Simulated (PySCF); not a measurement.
## Ionisation energy of Db⁶⁸⁺ by level of theory

Db⁶⁸⁺ [Kr] 4d1 (2D) → Db⁶⁹⁺ [Kr] (1S), as a difference of total energies. Calculation: PySCF 2.14, in an uncontracted even-tempered set (17 s from 12 bohr⁻², ratio 2.5; 14 p from 15 bohr⁻², ratio 2.5; 8 d from 15 bohr⁻², ratio 2.5; 4 f from 62 bohr⁻², ratio 2.7; 3 g from 93 bohr⁻², ratio 2.7); the spin-free X2C one-electron Hamiltonian (Gaussian nucleus). Correlated levels: outer shells: [Ar] 3d10 frozen; virtual orbitals above 40 to 60 times the deepest correlated orbital energy dropped. The calculations carry no spin-orbit coupling.

| method | ionisation energy (eV) |
| --- | --- |
| UHF | 4828.0 |
| MP2 (outer shells) | 4827.8 |
| SCS-MP2 (outer shells) | 4827.8 |
| CCSD (outer shells) | 4827.8 |
| CCSD(T) (outer shells) | 4827.8 |

Breit and QED terms and the two-electron picture change are absent.

The reference lies between the lowest fine-structure levels, while these numbers refer to the centres of the terms.

For comparison: 4900 ± 50 eV (theoretical estimate listed by NIST; NIST Atomic Spectra Database, ionization energies).
